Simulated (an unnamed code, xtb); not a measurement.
One start relaxed at several levels (xtb for GFN2-xTB, else the unnamed code in def2-TZVP with def2 ECPs; the unnamed code runs restricted): NbF5 (intended: SMILES [F][Nb]([F])([F])([F])[F]), all coordinates scaled by 1.25.

```xyz
6

Nb    -0.0001     0.0012    -0.0003
F      0.7684     0.7324    -2.0092
F      0.4567     1.1761     1.8891
F     -1.2215    -1.9108     0.1212
F      1.8708    -1.1790     0.2877
F     -1.8744     1.1801    -0.2885
```
Charge 0, spin multiplicity 1.

Bonds are judged by distance (1.2 times the sum of covalent radii, 1.32 for bridging hydrogen, 1.5 where pieces are held stiffly; atoms across a flat four-ring of two O, N, S or halogen bridges, and doubly bridged s-block atoms, are not joined).

```
level     first stationary point  lowering from it (kcal/mol)  final structure  point group  F–Nb bonds (Å)  lowest mode (cm⁻¹)  rough cost (core-s, shared machine)
--------  ----------------------  ---------------------------  ---------------  -----------  --------------  ------------------  -----------------------------------
GFN2-xTB                 minimum                          0.0       same bonds          D3h  1.785 to 1.818                 110                                    -
PBE                      minimum                          0.0       same bonds          D3h  1.853 to 1.886                  96                                  200
PBE0                     minimum                          0.0       same bonds          D3h  1.831 to 1.864                  99                                  300
```
